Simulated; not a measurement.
The gradient vanishes at this geometry of SiH(Me)3 (point group C3v).

```xyz
14

Si     0.0405     0.0707    -0.4759
C     -1.5600     0.8539     0.1069
C      1.5086     0.8726     0.3706
C      0.0236    -1.7753    -0.1487
H      0.1659     0.2894    -1.9490
H     -1.6936     0.7182     1.1838
H     -1.5712     1.9272    -0.0991
H     -2.4223     0.4086    -0.3960
H      1.4586     0.7364     1.4546
H      1.5410     1.9464     0.1695
H      2.4494     0.4391     0.0220
H     -0.8163    -2.2573    -0.6555
H      0.9432    -2.2469    -0.5044
H     -0.0671    -1.9830     0.9212
```
Charge 0, spin multiplicity 1.

Question: Is this stationary point a minimum or a saddle point for PBE0/def2-TZVP, restricted as run? Give the evidence from the Hessian.

Answer: Minimum. Harmonic wavenumbers (cm⁻¹): 148, 164, 164, 202, 202, 240, 613, 613, 624, 675, 715, 715, 847, 847, 867, 912, 912, 1273, 1273, 1282, 1442, 1446, 1446, 1456, 1456, 1464, 2179, 3045, 3045, 3046, 3126, 3126, 3128, 3131, 3132, 3132.
